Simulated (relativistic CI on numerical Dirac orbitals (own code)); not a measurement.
Es LI: computed level list

Calculated at this level of theory: Dirac-Coulomb-Breit CI, KLI orbitals optimised for each configuration, a model potential for QED, unscaled Slater integrals (own radial code, finite nucleus).

Configuration list (outside the closed core [Ar] 3d10): 4s²4p⁶4d¹⁰4f³, 4s²4p⁶4d⁹4f⁴, 4s²4p⁶4d¹⁰4f²5s, 4s²4p⁵4d¹⁰4f⁴, 4s²4p⁶4d¹⁰4f²5p, 4s²4p⁶4d¹⁰4f5s², 4s²4p⁴4d¹⁰4f⁵, 4s4p⁶4d¹⁰4f⁴, 4s²4p⁶4d⁹4f³5s, 4s²4p⁶4d¹⁰4f5s5p, 4s²4p⁶4d¹⁰4f²5d, 4s²4p⁶4d⁹4f²5s², 4s²4p⁶4d¹⁰4f5p², 4s²4p⁶4d¹⁰4f5s5d, 4s²4p⁶4d¹⁰4f²5f, 4s²4p⁶4d⁹4f³5p, 4p⁶4d¹⁰4f⁵, 4s²4p⁶4d¹⁰4f5p5d, 4s²4p⁶4d¹⁰4f²5g, 4s²4p⁶4d¹⁰4f²6s, 4s²4p⁵4d¹⁰4f³5s, 4s²4p⁶4d¹⁰4f5d², 4s²4p⁵4d¹⁰4f²5s², 4s²4p⁶4d¹⁰4f²6p, 4s²4p⁶4d¹⁰4f²6d, 4s²4p⁶4d¹⁰4f²6g, 4s4p⁶4d¹⁰4f²5s², 4s²4p⁶4d¹⁰4f²7s, 4p⁶4d¹⁰4f⁴5s. Levels of other configurations are missing.

The lowest level is 4s²4p⁶4d¹⁰4f³ ⁴I°9/2, with 60 % of that term; Hund's rules for 4s²4p⁶4d¹⁰4f³ give ⁴I° with J = 9/2, in agreement.

| No. | Configuration | Term | J | E (cm⁻¹) | % | Landé g | Lifetime (s) |
| --- | --- | --- | --- | --- | --- | --- | --- |
| 1 | 4s²4p⁶4d¹⁰4f³ | ⁴I° | 9/2 | 0 | 60 | 0.809 |  |
| 2 | 4s²4p⁶4d¹⁰4f³ | ²D° | 3/2 | 69626 | 43 | 0.793 |  |
| 3 | 4s²4p⁶4d¹⁰4f³ | ⁴G° | 5/2 | 113458 | 43 | 0.798 | 1.47e-02 |
| 4 | 4s²4p⁶4d¹⁰4f³ | ⁴I° | 11/2 | 162641 | 87 | 0.975 | 7.84e-06 |
| 5 | 4s²4p⁶4d¹⁰4f³ | ²G° | 9/2 | 198918 | 35 | 0.991 | 1.24e-05 |
| 6 | 4s²4p⁶4d¹⁰4f³ | ²K° | 13/2 | 221598 | 54 | 1.003 | 3.11e-04 |
| 7 | 4s²4p⁶4d¹⁰4f³ | ⁴F° | 5/2 | 225304 | 64 | 0.989 | 1.48e-05 |
| 8 | 4s²4p⁶4d¹⁰4f³ | ⁴S° | 3/2 | 228025 | 37 | 1.273 | 1.58e-05 |
| 9 | 4s²4p⁶4d¹⁰4f³ | ²G° | 7/2 | 228376 | 54 | 0.989 | 4.94e-05 |
| 10 | 4s²4p⁶4d¹⁰4f³ | ²L° | 15/2 | 254130 | 44 | 1.022 | 3.33e-03 |
| 11 | 4s²4p⁶4d¹⁰4f³ | ⁴G° | 7/2 | 259657 | 60 | 1.059 | 1.22e-05 |
| 12 | 4s²4p⁶4d¹⁰4f³ | ⁴D° | 1/2 | 281322 | 63 | 0.238 | 1.61e-05 |
| 13 | 4s²4p⁶4d¹⁰4f³ | ⁴D° | 5/2 | 281820 | 39 | 1.092 | 1.21e-05 |
| 14 | 4s²4p⁶4d¹⁰4f³ | ⁴D° | 3/2 | 282514 | 43 | 1.045 | 3.34e-05 |
| 15 | 4s²4p⁶4d¹⁰4f³ | ²I° | 11/2 | 283230 | 43 | 1.037 | 1.61e-04 |
| 16 | 4s²4p⁶4d¹⁰4f³ | ²H° | 9/2 | 306122 | 36 | 1.071 | 1.78e-04 |
| 17 | 4s²4p⁶4d¹⁰4f³ | ⁴I° | 13/2 | 354948 | 64 | 1.042 | 4.84e-06 |
| 18 | 4s²4p⁶4d¹⁰4f³ | ²H° | 9/2 | 390002 | 41 | 1.070 | 5.69e-06 |
| 19 | 4s²4p⁶4d¹⁰4f³ | ⁴F° | 7/2 | 396222 | 42 | 1.134 | 8.37e-06 |
| 20 | 4s²4p⁶4d¹⁰4f³ | ⁴I° | 15/2 | 397761 | 51 | 1.073 | 1.07e-05 |
| 21 | 4s²4p⁶4d¹⁰4f³ | ²H° | 11/2 | 400567 | 69 | 1.087 | 1.00e-05 |
| 22 | 4s²4p⁶4d¹⁰4f³ | ⁴D° | 7/2 | 411422 | 41 | 1.185 | 1.53e-05 |
| 23 | 4s²4p⁶4d¹⁰4f³ | ⁴S° | 3/2 | 412639 | 39 | 1.278 | 6.25e-06 |
| 24 | 4s²4p⁶4d¹⁰4f³ | ²D° | 5/2 | 432816 | 69 | 1.170 | 9.68e-06 |
| 25 | 4s²4p⁶4d¹⁰4f³ | ⁴G° | 9/2 | 436654 | 42 | 1.088 | 6.94e-06 |
| 26 | 4s²4p⁶4d¹⁰4f³ | ⁴G° | 11/2 | 450539 | 37 | 1.089 | 1.18e-05 |
| 27 | 4s²4p⁶4d¹⁰4f³ | ²P° | 1/2 | 451410 | 63 | 0.409 | 1.02e-05 |
| 28 | 4s²4p⁶4d¹⁰4f³ | ²I° | 13/2 | 457191 | 86 | 1.050 | 1.71e-05 |
| 29 | 4s²4p⁶4d¹⁰4f³ | ²L° | 17/2 | 465082 | 100 | 1.051 | 1.86e-05 |
| 30 | 4s²4p⁶4d¹⁰4f³ | ²D° | 3/2 | 471521 | 46 | 1.000 | 5.31e-06 |

Energies count from the lowest computed level; ° marks odd parity; lifetimes are radiative, by E1, M1, E2, M2 decay to levels of this space only; some are left blank where a channel outside the calculation adds to the decay or the decay crosses a small, uncertain gap.

The mean weight of the leading LS term, summed over parents, in these 30 levels is 53 %, and that of the leading jj configuration (from the same eigenvectors) 94 %, so jj coupling describes them better and the LS labels are nominal.

At this charge energies of transitions that change n are usually good to better than 1 %, and those within a shell (Δn = 0) to a few per cent.

LS names give the leading component of a level, which can be under half, so a name can repeat, a term be missing and a line seem to break the LS rules.

The run behind this took 24 s (wall time) on one thread (processor not recorded).
